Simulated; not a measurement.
Input (RPA@PBE/cc-pV(Q+d)Z):
A basis named .json is the Basis Set Exchange file of that set.

Input:
```yaml
crystal:
  periodic: [false, false, false]
  atoms:
    - {symbol: N, position_ang: [-2.18230075, -0.65172198, -0.41537800]}
    - {symbol: C, position_ang: [-0.89784283, -0.32493477, -0.17829568]}
    - {symbol: C, position_ang: [-0.55492818, 1.05351711, 0.05322715]}
    - {symbol: S, position_ang: [1.11088569, 1.06180589, 0.30656199]}
    - {symbol: C, position_ang: [1.35783615, -0.68112869, 0.11687512]}
    - {symbol: C, position_ang: [0.17296603, -1.28395945, -0.14109161]}
    - {symbol: H, position_ang: [-2.86381256, 0.08993175, -0.42195138]}
    - {symbol: H, position_ang: [-2.47899925, -1.59746216, -0.58352535]}
    - {symbol: H, position_ang: [2.32568961, -1.15285802, 0.20197713]}
    - {symbol: H, position_ang: [0.05086936, -2.34741712, -0.29813606]}
basis:
  gaussian:
    orbitals: cc-pV_Q+d_Z.json
hamiltonian:
  xc: pbe
magnetization: {spin_polarized: true, initial_magnetization: 1}
correlation: {method: rpa, electrons: outside_noble_gas}
```

End of the output:

```
integrals: 3.06 GiB planned
2738 factors; integrals over basis functions are off by at most 1.0e-3 eV
0.75 GiB of the device are held for the grids
4.39 GiB of device memory are held for the factors and their scratch space
mean field: 5.42 GiB planned
mean field evaluation 1: about -16504.4429 eV, gradient 6.9e1 eV
mean field evaluation 2: about -16504.4353 eV, gradient 6.9e1 eV
mean field evaluation 4: about -16518.5086 eV, gradient 3.8e1 eV
mean field evaluation 8: about -16527.0343 eV, gradient 2.2e0 eV
mean field evaluation 16: about -16527.0575 eV, gradient 1.2e-2 eV
mean field evaluation 32: about -16526.3459 eV, gradient 4.9e-2 eV
mean field evaluation 64: about -16527.0571 eV, gradient 1.7e-1 eV
mean field evaluation 96: about -16483.6765 eV, gradient 7.0e1 eV
mean field -16527.05750514 eV, -607.3581608719 hartree, gradient 5.8e-6 eV, S^2 0.753943; 6 other end points of the search recorded, 0 dependent functions left out
10 core orbitals not correlated
reference -16482.40877834 eV, -605.7173504262 hartree; 16, 15 occupied and 433, 434 virtual orbitals, 2738 factors
Total energy: -16528.97013020 eV, -607.4284485464 hartree
```
